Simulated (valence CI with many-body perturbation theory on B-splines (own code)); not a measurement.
## Cf66+: what the settings do

Calculated by configuration interaction combined with many-body perturbation theory (CI+MBPT): four valence electrons over a frozen Dirac-Fock core [Ar] 3d10, radial functions for each j: 6 s, 6 p, 5 d, 3 f, 1 g, with the one-electron correlation potential Σ1 (screened to all orders), the two-electron term Σ2, the three-electron term Σ3, Breit, model QED; selected single and double excitations, second order for the rest, scaled by the run's own slope (own B-spline code, finite nucleus).

No measured spectrum was set against this ion. As an estimate, large intervals hold to a few tenths of a per cent, small ones and those within an open d or f shell to about a per cent.

The reference run has the lowest level (4s^2 4p1/2^2) J=0 and an ionisation energy of 5100.30 eV. Its largest variational space holds 9998 state functions.

Levels are named by their leading jj configuration (3d3/2^4 stands for four electrons in 3d with j = 3/2), which in mixed levels can hold well under half, so a name can repeat and another be missing.

| Level | Reference (cm⁻¹) | Shift (cm⁻¹) |
| --- | --- | --- |
| (4s^2 4p1/2 4p3/2) J=1 | 3509810 | +213 |
| (4s^2 4p1/2 4p3/2) J=2 | 3559640 | +212 |
| (4s 4p1/2^2 4p3/2) J=2 | 4848080 | +163 |
| (4s 4p1/2^2 4p3/2) J=1 | 5019170 | +161 |
| (4s^2 4p1/2 4d3/2) J=2 | 5448770 | +115 |
| (4s^2 4p1/2 4d3/2) J=1 | 5683600 | +119 |
| (4s^2 4p1/2 4d5/2) J=2 | 6276170 | +197 |
| (4s^2 4p1/2 4d5/2) J=3 | 6290260 | +197 |
| (4s 4p1/2^2 4d3/2) J=1 | 6802130 | +65 |
| (4s 4p1/2^2 4d3/2) J=2 | 6851600 | +66 |
| (4s^2 4p3/2^2) J=2 | 7109330 | +425 |
| (4s^2 4p3/2^2) J=0 | 7219580 | +425 |

The ionisation energy moves by +0.09 eV.

**Question.** Which of these changes was made?
A. screening of Σ1 on → off
B. correlating orbitals by l 3 3 3 2 1 → 0 0 0 0 0
C. three-electron term on → off; Breit term on → off; QED terms on → off
D. scale of Σ2 1 → 0; shift of the energy in Σ1 (hartree) 0 → -40.833

**Answer.** A. screening of Σ1 on → off.

Time and hardware: 4 timed runs behind this needed 13 to 21 s of wall time each, on one thread of Arm Neoverse V2. The hosts were shared, so the times are rough.
